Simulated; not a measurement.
Values are calculated unless marked as measured or tabulated.
Co XVI, configuration [Ne] 3s2. Level of theory: non-relativistic Kohn-Sham, PBE, spin-polarised, spherical densities, point nucleus (a radial shooting solver on a logarithmic mesh with Libxc functionals).

Radial electron density D(r) = 4 pi r^2 rho(r):

r (bohr),D(r) (e/bohr)
0.002327,0.8096
0.002603,0.9979
0.002911,1.228
0.003256,1.508
0.003642,1.847
0.004074,2.258
0.004521,2.714
0.005056,3.298
0.005656,3.995
0.006326,4.820
0.007075,5.791
0.007914,6.924
0.008852,8.235
0.009901,9.736
0.01107,11.43
0.01239,13.33
0.01385,15.41
0.0155,17.65
0.01733,20.00
0.01939,22.42
0.02169,24.81
0.02426,27.07
0.02691,28.94
0.0301,30.61
0.03367,31.78
0.03766,32.36
0.04212,32.29
0.04712,31.57
0.0527,30.29
0.05895,28.64
0.06593,26.88
0.07375,25.36
0.08249,24.41
0.09226,24.31
0.1032,25.23
0.1154,27.09
0.1291,29.60
0.1444,32.23
0.1602,34.19
0.1792,35.18
0.2005,34.51
0.2242,31.97
0.2508,27.79
0.2805,22.56
0.3138,17.11
0.3509,12.29
0.3925,8.683
0.4391,6.449
0.4911,5.347
0.5493,4.872
0.6144,4.498
0.6872,3.897
0.7686,3.026
0.8597,2.056
0.954,1.259
1.067,0.6350
1.193,0.2684
1.335,0.09328
1.493,0.02613
1.67,0.005775
1.868,0.0009822
2.089,0.0001250

D(r) has 2 maxima, at r = 0.0392, 0.182 bohr, and minima at 0.0879 bohr, inside which lie 2.13 electrons.

The run behind this took 0.12 s on one thread (processor not recorded).
